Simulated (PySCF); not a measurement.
Geometry:
```
atom   x (Å)   y (Å)   z (Å)
 Co1  -0.005   0.008  -0.049
  C2  -1.195   0.266   1.619
  C3  -0.134   1.211   1.656
  C4   1.076   0.470   1.660
  C5   0.761  -0.924   1.680
  C6  -0.643  -1.051   1.659
  H7  -2.258   0.501   1.574
  H8  -0.232   2.295   1.651
  H9   2.081   0.890   1.658
 H10   1.480  -1.742   1.690
 H11  -1.206  -1.982   1.647
 C12   1.404   0.745  -1.270
 C13   1.454  -0.657  -1.252
 H14   0.998   1.270  -2.138
 H15   2.130   1.333  -0.700
 H16   2.220  -1.172  -0.664
 H17   1.089  -1.234  -2.105
 C18  -1.398  -0.738  -1.283
 C19  -1.421   0.665  -1.306
 H20  -0.987  -1.299  -2.126
 H21  -2.144  -1.290  -0.704
 H22  -2.185   1.216  -0.751
 H23  -1.026   1.208  -2.168
```

Geometry: PBE0-D3(BJ)/def2-SVP; GIAO absolute shieldings from PySCF 2.14, gas phase, non-relativistic, averaged over equivalent atoms.

At B3LYP/pcSseg-1 (pcSseg-2 on Co) (291 basis functions):
```csv
atoms,σ (ppm)
Co1,-3964.6
C2/C3/C4/C5/C6,88.4
C12/C13/C18/C19,130.2
H7/H8/H9/H10/H11,27.07
H14/H15/H16/H17/H20/H21/H22/H23,30.08
```

Problem. What do these become at PBE/pcSseg-1 (pcSseg-2 on Co)?

Solution. 
| atoms | σ at PBE/pcSseg-1 (pcSseg-2 on Co) | change |
| --- | --- | --- |
| Co1 | -2661.7 | +1302.9 |
| C2/C3/C4/C5/C6 | 89.4 | +1.0 |
| C12/C13/C18/C19 | 130.6 | +0.4 |
| H7/H8/H9/H10/H11 | 26.82 | -0.25 |
| H14/H15/H16/H17/H20/H21/H22/H23 | 29.60 | -0.48 |

The largest change is at Co1 (Co bonded to 9 C). Cost: 291 basis functions.

The averaged H atoms aren't alike in the static structure (σ from 25 to 29 ppm); the average presumes fast exchange among these sites.

Wall-clock times with 23 atoms in the input: B3LYP/pcSseg-1 Co:pcSseg-2 NMR shielding, 1.9 min; PBE/pcSseg-1 Co:pcSseg-2 NMR shielding, 3.7 min. They ran on 2 threads of Intel Xeon Platinum 8488C. The times give a sense of scale, and aren't a controlled comparison. The hosts were shared with other jobs, which can slow a run.
